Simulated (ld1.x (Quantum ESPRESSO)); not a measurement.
**Cm (Z = 96): TM pseudisation with PBE, scalar-relativistic reference atom.**

curium (Cm), norm-conserving Troullier–Martins (Kleinman–Bylander form), made with ld1.x (Quantum ESPRESSO) 7.5 (PBE, scalar-relativistic). Core [Rn], reference 5f7 6d1 7s1 7p1. Waves: 7s (bound): rc 2.55 bohr; 6d (bound): rc 2.10 bohr; 5f (bound): rc 1.55 bohr; 7p (bound): rc 3.50 bohr. Local part: the p channel. Core correction: none.

All-electron outer shells of the reference configuration (PBE, scalar-relativistic, ld1.x):

```
shell  level (eV)  outermost node (bohr)  outermost maximum (bohr)
   6s      -57.64                   0.72                      1.23
   6p      -27.53                   0.82                      1.49
   5f       -8.37                   0.40                      0.91
   7s       -5.49                   1.60                      3.19
   6d       -3.20                   0.98                      2.19
   7p       -1.81                   2.05                      4.64
```

(1) Is a potential produced?

Answers

(1) No. ld1.x (Quantum ESPRESSO) 7.5 stopped with "run_pseudo: Errors in PS-KS equation": the pseudo-atom solver did not find the valence states with the expected number of nodes, which is the usual sign of a ghost state.

Time and hardware: the calculation behind this lasted 0.5 s of wall time on one thread (processor not recorded).
